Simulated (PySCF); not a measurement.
**Identify the compound**

An unknown has the formula C7H6N2. Its calculated NMR data are:

1H NMR (500 MHz, computed): δ 9.53 (s, 1H), 9.48 (s, 1H), 3.46 (s, 1H), 2.50 (s, 3H).

13C{1H} NMR (computed): δ 156.5, 155.9, 143.4, 124.5, 101.2, 83.6, 20.0.

Method: coordinates at the GFN2-xTB level, σ from GIAO-PBE0/pcSseg-1, in PySCF 2.14.0 with density-fitted response routines (in vacuum, non-relativistic, one computed conformer, fast rotation and ring inversion assumed for equivalent nuclei).

Scale: TMS for 1H (σ = 31.72 ppm), 13C (σ = 186.93 ppm) (reference shieldings calculated alike).

**Question.** Choose the structure that fits.
A. [H]/N=C1\Cc2cnccc21
B. N#Cc1ccccc1N
C. CC#Cc1cncnc1
D. c1ccc2[nH]ncc2c1
E. C#Cc1cnncc1C
F. c1ccn2ccnc2c1

**Answer.** E. 

1. The formula gives 6 degrees of unsaturation (1 ring in the answer).
2. 7 carbon signals for 7 carbons: no two carbons are equivalent.
3. Carbon types of the structure: 3 × C, 3 × CH, 1 × CH3, which accounts for all hydrogens.
4. δC 156.5, 155.9: aromatic CH next to a ring nitrogen; the adjacent pyridine-type nitrogen withdraws density from it.
5. δC 143.4, 124.5: substituted aromatic carbon.
6. δC 101.2: terminal alkyne carbon; the triple bond shields along its axis, which puts it between sp3 and sp2 carbons.
7. δC 83.6: alkyne carbon; the triple bond shields along its axis, which puts it between sp3 and sp2 carbons.
8. δH 9.53, 9.48: hydrogen on an aromatic CH next to a ring nitrogen; ring current plus the neighbouring ring nitrogen.

The others: N#Cc1ccccc1N has carbons computed at 155.5, 141.0, 139.5, 122.8, 121.3, 116.5, 97.0, with a different DEPT pattern; CC#Cc1cncnc1 would give 6 carbon signals, not 7; c1ccn2ccnc2c1 would give 6 signals for carbon-bound and other non-exchanging H, not 4; [H]/N=C1\Cc2cnccc21 has carbons computed at 172.7, 161.5, 154.8, 149.7, 147.2, 118.3, 47.0, with a different DEPT pattern; c1ccc2[nH]ncc2c1 would give 5 signals for carbon-bound and other non-exchanging H, not 4.

Shifts are as computed. Against solution values, carbons near 30 ppm lie about +3 ppm off and those near 130 ppm about +5 ppm. Of 1211 compounds with measured shifts, 218 miss one by over three times the rms of a fit or turn the order of signals round; such compounds aren't used in these exercises. No couplings were computed; multiplicities are counted from neighbouring protons, with m where these are inequivalent, close in shift, in a saturated or five-membered ring or joined by F or P, and br s for small geminal =CH2 splittings.

Time and hardware: 6 timed runs behind this (PBE0/pcSseg-1 NMR shielding; inputs of 15 atoms) took 25 s to 1.8 min of wall time each (median 38 s), on one thread of various AMD EPYC, Arm Neoverse and Intel Xeon processors (where recorded). Some hosts were shared with other jobs.
